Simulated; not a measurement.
The numbers below are computed, except where a source is named.
Removal energies from the radon ion Rn+, [Hg] 6p5, by Delta-SCF beside the eigenvalue of the level emptied. Code: a radial shooting solver on a logarithmic mesh with Libxc functionals. Model: scalar-relativistic Kohn-Sham, LDA (Slater exchange, Perdew-Wang correlation), spin-polarised, spherical densities, finite nucleus; Fermi nuclear charge, rms radius of each element as measured or else 0.836 A^(1/3) + 0.57 fm. Open shells are filled with parallel spins first.

| removed from | final configuration | Delta-SCF (eV) | -eigenvalue (eV) |
|---|---|---|---|
| 6p | [Hg] 6p4 | 20.142 | 15.873 |
| 6s | [Xe] 4f14 5d10 6s1 6p5 | 35.910 | 30.794 |
| 5d | [Xe] 4f14 5d9 6s2 6p5 | 63.167 | 55.702 |
| 5p | [Kr] 4d10 4f14 5s2 5p5 5d10 6s2 6p5 | 145.76 | 137.25 |

Run times: 5 timed runs behind this needed 0.23 to 0.24 s of wall time each (median 0.24 s), on one thread (processor not recorded).
